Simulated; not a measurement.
Two isomers of C2H6BFOSi: A = `BC(=C)O[SiH2]F`, B = `OC1([SiH2]F)BC1`.

Computed with an electronic-structure code on PBE0-D4/def2-TZVP structures; ΔE is electronic, products minus reactants. CCSD(T)/CBS is the MP2 limit (def2-TZVPP, def2-QZVPP) plus CCSD(T) − MP2 in def2-TZVPP, frozen cores. DFT in def2-TZVPP. B3LYP here is the variant with VWN-RPA as its local correlation; programs differ in this. Each species was taken in one conformer, which may not be the lowest.

Question: Which isomer does CCSD(T)/CBS put lower? Give the gap. (Best estimate.)

Answer: Computed: A, by 182.3 kJ/mol.

Question: Give E(B) − E(A) in kJ/mol with PBE-D4, B3LYP-D4, ωB97M-V, PBE0-D4, B3LYP, B2PLYP, MP2/def2-TZVPP. (Best estimate.)

Answer: The calculation gave: PBE-D4 156.4, B3LYP-D4 188.6, ωB97M-V 170.6, PBE0-D4 158.3, B3LYP 189.1, B2PLYP 189.2, MP2/def2-TZVPP 179.2. None reverses the order clearly.

Largest T1 diagnostic: 0.013.

In def2-TZVPP, CCSD(T) changes the Hartree–Fock value by −31.5 kJ/mol (the triples alone add −0.4 kJ/mol) and MP2 changes it by −38.1 kJ/mol.

Wall times of runs on species here (12 atoms): PBE-D4/def2-TZVPP single point (2 runs), 2.5 to 3.5 s each; CCSD(T)/def2-TZVPP single point (2 runs), 3.8 to 5.7 min each. They ran on 4 threads of Arm Neoverse V1 or Arm Neoverse V2. The hosts were shared with other jobs. The program was a development build.
